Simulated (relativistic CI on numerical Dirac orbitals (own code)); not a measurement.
## Energy levels of Ds⁸⁺

Calculated at this level of theory: Dirac-Coulomb-Breit CI, separate exchange-only KLI orbitals for each configuration, model QED (radiative potential, 1s self-energy scaled to tabulated hydrogen-like ionisation energies), unscaled Slater integrals (own radial code, finite nucleus).

CI space (outside the closed core [Xe] 4f14 5d10 5f14 6s2): 6p6.6d2, 6p6.6d.7s, 6p6.7s2, 6p6.6d.6f, 6p6.6d.7p, 6p6.7s.7p, 6p5.6d3, 6p6.6f2, 6p6.6f.7s, 6p6.7p2, 6p6.6d.6g, 6p6.6d.7d, 6p6.6d.8s, 6p6.5g.7s, 6p6.6f.7p. Double excitations out of closed p, d and f shells are left out; levels of such configurations are missing from the list, as are those of other unlisted configurations, and high levels can miss mixing partners.

The lowest level is 6p6.6d2 3F_2, with 79 % of that term; Hund's rules for 6p6.6d2 give 3F with J = 2, in agreement.

| No. | Configuration | Term | J | E (cm⁻¹) | % | Landé g | Lifetime (s) |
| --- | --- | --- | --- | --- | --- | --- | --- |
| 1 | 6p6.6d2 | 3F | 2 | 0 | 79 | 0.746 |  |
| 2 | 6p6.6d2 | 3P | 0 | 20033 | 80 |  | 7.52e-01 |
| 3 | 6p6.6d2 | 3F | 3 | 26865 | 100 | 1.083 | 2.56e-03 |
| 4 | 6p6.6d2 | 3P | 2 | 36438 | 45 | 1.168 | 4.34e-03 |
| 5 | 6p6.6d2 | 3F | 4 | 38981 | 50 | 1.126 | 5.32e-02 |
| 6 | 6p6.6d2 | 3P | 1 | 40309 | 100 | 1.501 | 6.49e-03 |
| 7 | 6p6.6d2 | 1G | 4 | 62935 | 50 | 1.124 | 1.72e-03 |
| 8 | 6p6.6d2 | 3P | 2 | 67341 | 53 | 1.251 | 1.67e-03 |
| 9 | 6p6.6d2 | 1S | 0 | 91313 | 79 |  | 6.48e-04 |
| 10 | 6p6.6d.7s | 3D | 1 | 112708 | 100 | 0.498 | 2.00e-04 |
| 11 | 6p6.6d.7s | 3D | 2 | 116788 | 78 | 1.130 | 1.68e-04 |
| 12 | 6p6.6d.7s | 3D | 3 | 142569 | 100 | 1.333 | 1.53e-04 |
| 13 | 6p6.6d.7s | 1D | 2 | 153358 | 76 | 1.036 | 1.15e-04 |
| 14 | 6p6.6d.7p | 3F° | 2 | 208446 | 73 | 0.769 | 1.11e-10 |
| 15 | 6p6.6d.7p | 3D° | 1 | 216165 | 55 | 0.798 | 6.65e-11 |
| 16 | 6p6.7s2 | 1S | 0 | 236405 | 98 |  | 6.47e-07 |
| 17 | 6p6.6d.7p | 3P° | 2 | 243626 | 41 | 1.267 | 6.82e-11 |
| 18 | 6p6.6d.7p | 3F° | 3 | 244619 | 49 | 1.119 | 7.70e-11 |
| 19 | 6p6.6d.7p | 3D° | 2 | 292069 | 48 | 1.040 | 3.32e-11 |
| 20 | 6p6.6d.7p | 3P° | 1 | 296513 | 48 | 1.069 | 3.59e-11 |
| 21 | 6p6.6d.7p | 3F° | 3 | 296964 | 50 | 1.089 | 3.52e-11 |
| 22 | 6p6.6d.7p | 3P° | 0 | 299554 | 89 |  | 4.89e-11 |
| 23 | 6p6.7s.7p | 3P° | 0 | 319642 | 89 |  | 3.58e-11 |
| 24 | 6p6.6d.7p | 3F° | 4 | 325133 | 99 | 1.250 | 4.62e-11 |
| 25 | 6p6.6d.7p | 3D° | 3 | 325574 | 61 | 1.208 | 2.87e-11 |
| 26 | 6p6.6d.7p | 3P° | 2 | 326091 | 50 | 1.256 | 3.39e-11 |
| 27 | 6p6.7s.7p | 3P° | 1 | 326795 | 47 | 1.348 | 3.34e-11 |
| 28 | 6p6.6d.7p | 1P° | 1 | 337383 | 45 | 1.179 | 4.81e-11 |
| 29 | 6p5.6d3(4F) | 5F° | 2 | 352704 | 27 | 1.136 | 8.48e-10 |
| 30 | 6p5.6d3(4F) | 5D° | 1 | 355721 | 43 | 1.022 | 1.26e-09 |

Energies count from the lowest computed level; ° marks odd parity; lifetimes are radiative, by E1, M1, E2 decay to levels of this space only. Percentages are summed over parent terms; the parents shown are those of the largest component, closed shells are left out there.

The mean weight of the leading LS term, summed over parents, in these 30 levels is 67 %, and that of the leading jj configuration (from the same eigenvectors) 93 %, so jj coupling describes them better and the LS labels are nominal.

At this charge configurations can still be misplaced by up to about 7 % of their energy. Terms inside the open d or f shell come out 10 to 20 % too wide with unscaled integrals. Levels and lines within the n = 5 or 6 shells can be off by up to 10 % or somewhat more, and those that change n by about 2 %, since core polarisation is missing.

LS names give the leading component of a level, which can be under half, so a name can repeat, a term be missing and a line seem to break the LS rules.

Cost: the run behind this took 2.2 s (wall time) on one thread of Arm Neoverse V1. The host was shared with other jobs, which can slow a run.
